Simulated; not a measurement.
`C#[C][Ti]([C]#C)([C]#C)[C]#C` and `C#[C][Zr]([C]#C)([C]#C)[C]#C` differ in one element.

PBE0-D4/def2-TZVP geometries, multiplicity 1.

Elements past krypton have def2 core potentials. Scalar relativity is left out up to krypton.

```csv
property,`C#[C][Ti]([C]#C)([C]#C)[C]#C`
zero-point energy (PBE0-D4/def2-TZVP) / kJ/mol,190.8
size of the dipole moment (ωB97M-V/def2-TZVPP) / D,0.00
HOMO–LUMO gap (PBE0/def2-TZVPP) / eV,4.85
LUMO energy (ωB97M-V/def2-TZVPP) / eV,-1.28
size of the dipole moment (B3LYP/def2-TZVPP) / D,0.00
HOMO energy (ωB97M-V/def2-TZVPP) / eV,-10.34
```

Q: Give the same properties after the change, and the shifts. (Best estimate.)

A: The calculation gave: 
```csv
property,`C#[C][Zr]([C]#C)([C]#C)[C]#C`,shift
zero-point energy (PBE0-D4/def2-TZVP) / kJ/mol,188.9,-1.9
size of the dipole moment (ωB97M-V/def2-TZVPP) / D,0.00,0.00
HOMO–LUMO gap (PBE0/def2-TZVPP) / eV,5.44,0.59
LUMO energy (ωB97M-V/def2-TZVPP) / eV,-0.75,0.53
size of the dipole moment (B3LYP/def2-TZVPP) / D,0.00,0.00
HOMO energy (ωB97M-V/def2-TZVPP) / eV,-10.37,-0.03
```

B3LYP here is the variant with VWN-RPA as its local correlation; programs differ in this.

Wall-clock times of runs on species here (13 atoms): PBE0-D4/def2-TZVPP single point (2 runs), 3.5 to 5 s each; PBE0-D4/def2-TZVP vibrational analysis (2 runs), 2.2 to 2.8 min each. They ran on one NVIDIA H100 GPU, with 2 threads of AMD EPYC 7R13. The hosts and some GPUs were shared with other jobs. The program was a development build.
